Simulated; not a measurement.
The protactinium ion Pa+, 90 electrons, occupied as [Rn] 5f1 6d2 7s1 (not the ground configuration).

Calculated with a radial shooting solver on a logarithmic mesh with Libxc functionals: Dirac Kohn-Sham, PBE, spin-unpolarised, spherical densities, finite nucleus; open shells are shared between the two j in proportion to 2j + 1; Fermi nuclear charge, rms radius 5.6995 fm.

Energy parts (hartree):
total: -27286.1024
kinetic: 33180.1054
electron-nucleus: -70167.2782
Hartree: 10169.5599
exchange-correlation: -468.4895

Orbitals (lengths in bohr, moments of r in powers of bohr; <r^-3> diverges for s and p1/2; r(max) is where P^2 peaks):
| orbital | occ. | eigenvalue (hartree) | <r^-3> | r(max) | <r^4> | small-component weight |
|---|---|---|---|---|---|---|
| 1s1/2 | 2 | -4139.407 | - | 0.008290 | 2.080e-07 | 1.24e-01 |
| 2s1/2 | 2 | -770.2373 | - | 0.04938 | 0.00002838 | 2.92e-02 |
| 2p1/2 | 2 | -743.1750 | - | 0.03532 | 0.00001626 | 2.93e-02 |
| 2p3/2 | 4 | -609.9622 | 33950 | 0.04413 | 0.00003017 | 2.49e-02 |
| 3s1/2 | 2 | -193.9719 | - | 0.1393 | 0.001010 | 1.00e-02 |
| 3p1/2 | 2 | -181.5109 | - | 0.1290 | 0.0008572 | 9.96e-03 |
| 3p3/2 | 4 | -150.9104 | 8381 | 0.1465 | 0.001346 | 8.66e-03 |
| 3d3/2 | 4 | -130.8290 | 1489 | 0.1128 | 0.0008547 | 8.56e-03 |
| 3d5/2 | 6 | -124.5828 | 1153 | 0.1174 | 0.0009731 | 8.23e-03 |
| 4s1/2 | 2 | -49.32963 | - | 0.3103 | 0.02065 | 3.61e-03 |
| 4p1/2 | 2 | -43.70351 | - | 0.3062 | 0.02107 | 3.51e-03 |
| 4p3/2 | 4 | -35.77126 | 2196 | 0.3403 | 0.03182 | 3.01e-03 |
| 4d3/2 | 4 | -26.71534 | 364.9 | 0.3284 | 0.03370 | 2.80e-03 |
| 4d5/2 | 6 | -25.25160 | 275.1 | 0.3382 | 0.03780 | 2.68e-03 |
| 4f5/2 | 6 | -13.36423 | 67.26 | 0.2887 | 0.04146 | 2.34e-03 |
| 4f7/2 | 8 | -12.98688 | 63.03 | 0.2931 | 0.04386 | 2.29e-03 |
| 5s1/2 | 2 | -11.14953 | - | 0.6476 | 0.3811 | 1.14e-03 |
| 5p1/2 | 2 | -8.98159 | - | 0.6671 | 0.4608 | 1.05e-03 |
| 5p3/2 | 4 | -7.13312 | 510.1 | 0.7387 | 0.7006 | 8.83e-04 |
| 5d3/2 | 4 | -3.94268 | 69.56 | 0.8016 | 1.214 | 6.96e-04 |
| 5d5/2 | 6 | -3.66839 | 51.79 | 0.8253 | 1.376 | 6.60e-04 |
| 6s1/2 | 2 | -1.98771 | - | 1.379 | 8.942 | 2.83e-04 |
| 6p1/2 | 2 | -1.35518 | - | 1.504 | 14.38 | 2.28e-04 |
| 6p3/2 | 4 | -1.04016 | 83.98 | 1.690 | 23.97 | 1.78e-04 |
| 5f5/2 | 0.428571 | -0.42370 | 5.474 | 1.083 | 14.81 | 2.87e-04 |
| 5f7/2 | 0.571429 | -0.39471 | 5.000 | 1.104 | 16.82 | 2.75e-04 |
| 7s1/2 | 1 | -0.35439 | - | 3.319 | 350.7 | 4.68e-05 |
| 6d3/2 | 0.8 | -0.33719 | 6.129 | 2.265 | 135.8 | 8.09e-05 |
| 6d5/2 | 1.2 | -0.31364 | 4.388 | 2.361 | 162.6 | 7.38e-05 |

The highest occupied level is 6d5/2 at -8.535 eV. The density falls to 0.001 e/bohr^3 at r = 4.89 bohr.

Run time: the run behind this took 0.27 s (wall time) on one thread (processor not recorded).
